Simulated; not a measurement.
Results of a calculation; reference values are marked as such.
Ionisation of neutral rutherfordium, [Rn] 5f14 6d2 7s2, to Rf+, [Rn] 5f14 6d1 7s2, under several functionals. Scalar-relativistic Kohn-Sham, spin-unpolarised, spherical densities, finite nucleus; a radial shooting solver on a logarithmic mesh with Libxc functionals.

functional                                        E(Rf) (hartree)  Exc (hartree)  IE (eV)  -e(HOMO) (eV)  <r> HOMO (bohr)  IE error (eV)
B86b exchange with PBE correlation                    -38463.0671      -594.7383    5.623          2.164            2.841         -0.397
Wu-Cohen GGA                                          -38458.6624      -590.3587    5.658          2.172            2.820         -0.362
r2SCAN                                                -38465.6183      -592.5487    5.506          2.052            2.815         -0.514
PW91                                                  -38463.6148      -595.2806    5.669          2.204            2.842         -0.351
exchange-only LDA                                     -38431.3340      -563.1535    4.764          1.404            2.928         -1.256
OLYP                                                  -38472.5700      -604.6864    5.369          1.932            2.861         -0.651
PBE                                                   -38460.8891      -592.5862    5.603          2.150            2.846         -0.417
exchange-only r2SCAN                                  -38458.8256      -585.6491    4.550          1.240            2.931         -1.470
exchange-only PBE                                     -38454.1783      -585.7838    4.813          1.503            2.985         -1.207
LDA (Slater exchange, Perdew-Zunger correlation)      -38442.6858      -574.6124    5.854          2.343            2.809         -0.166

NIST Atomic Spectra Database: 6.02 eV (theoretical). Closest: LDA (Slater exchange, Perdew-Zunger correlation). The Delta-SCF values span 1.30 eV, the total energies 41.24 hartree. The highest occupied level is 6d. Spin polarisation and multiplet splitting are left out, so open shells lie too high by an amount that depends on their filling. Spin-orbit splitting is averaged out at the scalar-relativistic level.

Beside tabulated values, note that spin-unpolarised runs miss the spin-polarisation part of the exchange energy of open shells, and scalar-relativistic runs lack spin-orbit coupling.

Time and hardware: 20 timed runs behind this took 0.15 to 0.2 s of wall time each (median 0.19 s), on one thread (processor not recorded).
